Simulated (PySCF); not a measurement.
Structure problem from calculated spectra and properties.

Elements present: C, H, N, O and Si. Monoisotopic mass: 142.0562 u.

* Polarisability: 99.3 au [PBE0/def2-SVPD]
* Valence photoelectron: vertical ionisation energy: 8.79 eV [ΔSCF PBE0/def2-SVPD]
* 13C NMR: chemical shifts (computed TMS as zero) by class: 148.1 (1 C), 142.3 (1 C), 127.5 (1 C), 61.4 (1 C), 19.6 (1 C) ppm [GIAO CAM-B3LYP/pcSseg-1]
* Dipole: 2.99 D [PBE0/def2-SVPD]
* Triplet: lowest triplet excitation (Tamm–Dancoff): 4.26 eV [TDA PBE0/def2-SVPD]
* Rotational structure: rotational constants A, B, C: 2.634, 0.785, 0.709 GHz [PBE0-D3(BJ)/def2-SVP]
* UV, first state: lowest singlet excitation: 6.00 eV (207 nm, f = 0.045) [TDDFT PBE0/def2-SVPD]
* 1H NMR: chemical shifts (computed TMS as zero) by class: 7.36 (1 H), 7.32 (1 H), 7.07 (1 H), 5.06 (2 H), 3.39 (2 H), 1.29 (3 H) ppm [GIAO CAM-B3LYP/pcSseg-1]

Gas-phase values; electronic properties from PySCF, density fitting. Levels stand in brackets. The structure is a single PBE0-D3(BJ)/def2-SVP conformer in the gas phase; no vibrational or solvent corrections. Each NMR value is the plain mean over a class of atoms that symmetry, rotation or inversion makes alike.

Question: Which formula fits the mass and the elements?

Answer: C5H10N2OSi (calculated 142.0562). No other formula that holds each of these elements comes within 0.0003 u with a fitting electron parity and a possible valence count.

Question: What is the compound? Reason from the data.

Answer: Numbering: `[CH3:1][CH2:2][O:3][SiH2:4][n:5]1[cH:6][cH:7][n:8][cH:9]1`. Its formula, C5H10N2OSi, gives 3 degrees of unsaturation: 1 ring and 2 π bonds in the structure found (Kekulé form). 5 carbons fall into 5 classes; from least to most shielded: aromatic CH next to a ring nitrogen [C9] (148.1 ppm), aromatic CH next to a ring nitrogen [C7] (142.3 ppm), aromatic CH next to a ring nitrogen [C6] (127.5 ppm), chain sp3 carbon bound to oxygen [C2] (61.4 ppm), methyl carbon [C1] (19.6 ppm). Hydrogen classes from least to most shielded: 1 H on an aromatic CH next to a ring nitrogen, C7 (7.36 ppm), 1 H on an aromatic CH next to a ring nitrogen, C9 (7.32 ppm), 1 H on an aromatic CH next to a ring nitrogen, C6 (7.07 ppm), 2 H on an oxygen-bound silicon, Si4 (5.06 ppm), 2 H on an sp3 carbon bound to oxygen, C2 (3.39 ppm), 3 H on a methyl carbon, C1 (1.29 ppm, a mean of values up to 0.6 ppm apart in this geometry). The first electron is taken from the HOMO, whose largest Löwdin shares are 0.30 on an aromatic CH next to a ring nitrogen, 0.24 on an aromatic CH next to a ring nitrogen, 0.20 on an aromatic CH next to a ring nitrogen and 0.10 on the pyrrole-type nitrogen. The optimised geometry has point group C1 and is an asymmetric top. Structure: `CCO[SiH2]n1ccnc1`. Computed isomers that give other values at the same levels: `COCc1cncn1[SiH3]` (13C chemical shifts (computed TMS as zero) by class: 149.8 (1 C), 139.7 (1 C), 139.4 (1 C), 67.1 (1 C), 56.5 (1 C) ppm); `C#C[Si]1(OC)NCCN1` (13C chemical shifts (computed TMS as zero) by class: 101.6 (1 C), 87.5 (1 C), 51.7 (1 C), 45.7 (2 C) ppm); `C=N[Si@H](C)OCCC#N` (13C chemical shifts (computed TMS as zero) by class: 186.0 (1 C), 127.4 (1 C), 60.9 (1 C), 23.1 (1 C), 0.5 (1 C) ppm). The assignments are read from this structure; whether some other isomer fits the data as well wasn't checked.

Shape of the structure used: `[CH3:1][CH2:2][O:3][SiH2:4][n:5]1[cH:6][cH:7][n:8][cH:9]1`: C1–C2–O3–Si4 174°, C2–O3–Si4–N5 -56°, O3–Si4–N5–C6 -66°.

Wall-clock times with 19 atoms in the input: CAM-B3LYP/pcSseg-1 NMR shielding (4 runs), 85 s to 2.3 min each; PBE0-D3(BJ)/def2-SVP geometry optimisation, 7.2 min; TDDFT PBE0/def2-SVPD, 7.3 min. They ran on one thread of various AMD EPYC, Arm Neoverse and Intel Xeon processors. The times give a sense of scale, and aren't a controlled comparison. The hosts were shared with other jobs, which can slow a run.
